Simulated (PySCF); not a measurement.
## Computed structure and properties of [Ra(H2CO)]2+

System: [Ra(H2CO)]2+ (singlet); start: template (C2v). Method: PySCF 2.14.0, RKS BP86, Ra CRENBL with ECP78, O def2-SVP, C def2-SVP, H def2-SVP; non-relativistic Hamiltonian with scalar-relativistic core potentials where named; density fitting; no spin-orbit coupling.

Input of the relaxation:

```python
mol = gto.M(atom='''
Ra     0.00000     0.00000    -0.40306
O      0.00000     0.00000     2.42694
C      0.00000     0.00000     3.64694
H      0.94000    -0.00000     4.22694
H     -0.94000     0.00000     4.22694''',
    basis={'Ra': 'CRENBL', 'O': 'def2-SVP', 'C': 'def2-SVP', 'H': 'def2-SVP'},
    ecp={'Ra': 'CRENBL'},
    charge=2, spin=0)
mf = dft.RKS(mol, xc='B88,P86')
mf.grids.atom_grid = (50, 194)
mf = mf.density_fit()  # fitting sets: Ra AutoAux, O def2-universal-JKFIT, C def2-universal-JKFIT, H def2-universal-JKFIT
mf.conv_tol = 1e-08; mf.max_cycle = 55
mf.kernel(dm0)  # dm0: converged density of the start geometry
# quasi-Newton relaxation in Cartesian coordinates to a largest gradient under 0.00045 Eh/bohr, steps kept in the point group
```

Run from Python with OMP_NUM_THREADS=2; the lines above give its settings. Where DIIS fails, smearing, a level shift and second-order steps follow.
It took 11 s on 2 threads of Intel(R) Xeon(R) Platinum 8488C (Sapphire Rapids), with other jobs on the host, from the converged density of the start.

Course of the relaxation:

| step | energy above end (eV) | largest force component within the symmetry (eV/Å) |
| --- | --- | --- |
| 0 | 0.1185 | 1.926 |
| 1 | 0.0695 | 0.758 |
| 2 | 0.0312 | 0.473 |
| 3 | 0.0039 | 0.311 |
| 4 | 0.0002 | 0.045 |
| 5 | 0.0000 | 0.011 |
| 6 | 0.0000 | 0.001 |

Relaxed geometry (C2v):

```xyz
5

Ra    0.0000    0.0000   -0.2316
O     0.0000    0.0000    2.3735
C     0.0000    0.0000    3.6123
H     0.9605    0.0000    4.1853
H    -0.9605    0.0000    4.1853
```

```json
{"contact": "Ra1–O2 (H2CO)", "Å": "2.605"}
```

On the finer grid (75, 302):

```yaml
HOMO: -15.58 eV
LUMO: -11.73 eV
Dipole_about_the_centre_of_mass: 2.86 D
Set_of_Mulliken_populations_of_Ra1_outside_the_core_potential: s 2.03, p 6.03, d 0.14
D3_BJ_dispersion_energy_not_in_the_energies: -0.173 eV
```

| atom | Mulliken (e) | Löwdin (e) | spin (e) |
| --- | --- | --- | --- |
| Ra1 | 1.81 | 1.72 | 0.00 |
| O2 | -0.36 | -0.17 | 0.00 |
| C3 | 0.23 | 0.31 | 0.00 |
| H4 | 0.16 | 0.07 | 0.00 |
| H5 | 0.16 | 0.07 | 0.00 |

On the grid (50, 194), as all that follows. Harmonic modes: a minimum; lowest 147 cm⁻¹ (negative: unstable), highest 3048 cm⁻¹, zero-point energy 0.750 eV.

Taking off one H2CO (charge 0, singlet; the rest: singlet) in vacuum, both parts rigid, costs 2.03 eV; the small basis without counterpoise inflates it. Parting with an electron moved from the ligand to the metal can be far cheaper, even downhill.

Rigid scan of H2CO along the line from its metal:

```tsv
distance to O2 (Å)	energy (eV)
2.31	0.389
2.41	0.150
2.51	0.032
2.61	0.000
2.71	0.024
2.81	0.083
3.01	0.257
```

One start shape was tried, so this needn't be the lowest isomer.
